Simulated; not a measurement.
PBE against B3LYP (VWN5) for C3H9OSi (SMILES C[Si](C)(C)[O]), multiplicity 2. Each level is taken at its own relaxed geometries (where no basis is named, def2-TZVP; DFT functionals carry a dispersion term only where D3 is named).

The structure compared is the lowest at B3LYP (VWN5) among those that both levels reach and that pass the checks made (modes over 15 cm⁻¹, clear bonding, no singlet with degenerate open orbitals and, where defined, T1 under 0.022 for singlets or 0.03 for open shells and <S²> within 0.1 of the pure value). Its geometry at B3LYP (VWN5):

```xyz
14

C     -0.5150     1.6620    -0.4446
Si     0.0918     0.0989     0.4359
C      1.6800    -0.5403    -0.3312
C     -1.2275    -1.2349     0.4365
O      0.3527     0.6980     1.9664
H     -0.7266     1.4007    -1.4859
H     -1.4277     2.0439     0.0129
H      0.2435     2.4446    -0.4272
H      2.0754    -1.3867     0.2354
H      1.5097    -0.8794    -1.3568
H      2.4457     0.2378    -0.3505
H     -1.4334    -1.5815    -0.5801
H     -2.1595    -0.8628     0.8666
H     -0.9090    -2.1002     1.0226
```
Charge 0, spin multiplicity 2.

```tsv
quantity	PBE	B3LYP (VWN5)	PBE − B3LYP (VWN5)
mean C–H bond (Å)	1.099	1.092	+0.007
mean C–Si bond (Å)	1.897	1.882	+0.015
mean O–Si bond (Å)	1.644	1.664	-0.020
highest mode (cm⁻¹)	3105	3130	-24
harmonic zero-point energy (kcal/mol)	68.43	70.34	-1.91
```

The ab initio and DFT runs are unrestricted. Only some starts were tried; other isomers or loose complexes may lie lower. Modes are matched by rank, not by symmetry. 

B3LYP (VWN5) is itself an approximate functional, so these are differences between two approximations. Differences are taken before rounding.
Like structures have the same bonds, angles within 12° and torsions within 30°; open shells and d-metal species must also agree within 0.045 Å and 12 % in the top mode, and such a diatomic may not be both longer by over 0.015 Å and stiffer by over 3 % at one level, to screen out the grossest mismatches of electronic state.
Bonds are judged by distance (1.2 times the sum of covalent radii, 1.32 for bridging hydrogen, 1.5 where pieces are held stiffly; atoms across a flat four-ring of two O, N, S or halogen bridges, and doubly bridged s-block atoms, are not joined).
